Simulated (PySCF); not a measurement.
# Finite-field polarisability of H⁻ (hydrogen, charge -1)

1s2, closed-shell 1S. All numbers are calculated (PySCF 2.14, no relativity, point nucleus, in aug-cc-pVQZ (5s4p3d2f, 46 functions)). Frozen: nothing. Energy changes in a uniform field (μhartree):

| axis | F (au) | HF | MP2 | CCSD | CCSD(T) |
| --- | --- | --- | --- | --- | --- |
| x | 0.0025 | -103.793 | -107.718 | -121.071 | -121.071 |
| x | 0.005 | -415.080 | -430.698 | -483.976 | -483.976 |

Task: Derive α along x at CCSD(T) from the two fields.

Result: With ΔE = −αF²/2 − γF⁴/24, α = −(16 ΔE(F) − ΔE(2F))/(6F²) = 38.75 bohr³.

Task: And the mean polarisability at each level?

Result: HF 33.22, MP2 34.47, CCSD 38.75, CCSD(T) 38.75 bohr³.

The polarisability of an anion needs two sets of diffuse s and p functions; this basis lacks them, so these values show the method and not the converged property.
